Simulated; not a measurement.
The numbers below are computed, except where a source is named.
Si+, configuration [Ne] 3s2 3p1. Level of theory: scalar-relativistic Kohn-Sham, PBE, spin-unpolarised, spherical densities, finite nucleus; Fermi nuclear charge, rms radius 3.1224 fm (a radial shooting solver on a logarithmic mesh with Libxc functionals).

Local quantities along the radius. ELF = 1/(1 + alpha^2) is the electron localisation function; alpha = (tau - tau_W)/tau_unif compares the Pauli kinetic energy density with that of the uniform gas; 4 pi r^2 rho is in e/bohr. tau is taken from the large components.

r (bohr)    ELF     alpha  4 pi r^2 rho
0.005345  1.000  0.009097        0.5637
0.00696   1.000  0.009600        0.9109
0.009063  1.000   0.01034         1.452
0.0118    1.000   0.01144         2.274
0.01537   1.000   0.01308         3.480
0.02001   1.000   0.01562         5.168
0.02606   1.000   0.01971         7.382
0.03393   0.999   0.02675         10.03
0.04453   0.998   0.04041         12.85
0.05799   0.995   0.06815         15.03
0.07551   0.983    0.1333         15.85
0.09832   0.914    0.3066         14.82
0.128     0.620    0.7834         12.37
0.1667    0.260     1.688         10.12
0.2171    0.232     1.821         9.888
0.2827    0.509    0.9825         11.94
0.3681    0.783    0.5265         14.12
0.4831    0.865    0.3950         13.54
0.6291    0.837    0.4417         9.707
0.8191    0.566    0.8758         5.081
1.067     0.112     2.818         2.286
1.389     0.160     2.289         1.627
1.808     0.766    0.5528         1.654
2.355     0.873    0.3812         1.266
3.066     0.698    0.6584        0.6073
3.993     0.252     1.722        0.1765
5.241     0.024     6.404       0.02773
6.824     0.001     32.23      0.002296

On this mesh the ELF has minima near r = 0.19, 1.2 bohr, which separate the shells, and maxima near 0.48 (0.87), 2.4 (0.87).

Self-consistent cycle (total energy in hartree, residual of the potential): 1: -288.999050, 2e+00; 2: -289.365111, 1e+00; 3: -289.550588, 2e-01; 4: -289.551989, 4e-02; 5: -289.552171, 2e-02; 6: -289.552205, 5e-04; 7: -289.552205, 1e-04; 8: -289.552205, 2e-05; 9: -289.552205, 4e-07; 10: -289.552205, 3e-07; 11: -289.552205, 1e-07; 12: -289.552205, 3e-08; 13: -289.552205, 2e-08; 14: -289.552205, 1e-09.

Timing: the calculation behind this took 0.06 s of wall time on one thread (processor not recorded).
